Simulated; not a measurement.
Program: an electronic-structure code. Geometries: PBE0-D4/def2-TZVP. ΔE: electronic, gas phase. CCSD(T)/CBS adds triple-zeta CCSD(T) − MP2 to the extrapolated MP2 energy (def2 sets, frozen cores). This one scheme is used for every species. DFT in def2-TZVPP. HSE06 is defined as in plane-wave codes. Scalar relativity is left out up to krypton. One conformer a species, not always the lowest.

Reaction (cleavage of the Si–Al bond): `[OH][AlH][SiH3]` + `C[O][Zn][OH]` → `C[O][Zn][O][SiH3]` + `[OH][AlH2]`

(1) Is it downhill or uphill in electronic energy at CCSD(T)/CBS, and by how much? (Estimate.)

(2) What do these levels give: B97M-V, ωB97M-V, B2PLYP, HSE06, BHLYP, CAM-B3LYP, HF/def2-SVP, CCSD/def2-SVP, HF/def2-TZVPP, SCS-MP2/def2-TZVPP, MP2/def2-QZVPP, HF/CBS(def2)? (Best estimate.)

Largest T1 diagnostic among the species: 0.017.

## Answers

(1) The calculation gave: Downhill: ΔE = -1.05 eV.

(2) The calculation gave: B97M-V -1.10, ωB97M-V -1.09, B2PLYP -1.09, HSE06 -0.85, BHLYP -1.18, CAM-B3LYP -1.11, HF/def2-SVP -1.37, CCSD/def2-SVP -1.17, HF/def2-TZVPP -1.37, SCS-MP2/def2-TZVPP -1.20, MP2/def2-QZVPP -1.15, HF/CBS(def2) -1.40 eV.

In def2-TZVPP, CCSD(T) changes the Hartree–Fock value by +0.32 eV (the triples alone add +0.04 eV) and MP2 by +0.22 eV. From PBE to PBE0 (25 % exact exchange), in def2-TZVPP and without D4, ΔE moves by −0.13 eV.

Wall times of runs on species here (5 to 11 atoms): CCSD(T)/def2-SVP single point (2 runs), 0.51 to 1.2 s each on 2 threads; PBE0-D4/def2-TZVP vibrational analysis (4 runs), 22 to 81 s each on 2 to 4 threads, plus one NVIDIA H100 GPU for one of the runs. They ran on AMD EPYC 7R13 or Arm Neoverse V1 (where recorded). Some hosts and some GPUs were shared with other jobs. The program was a development build.
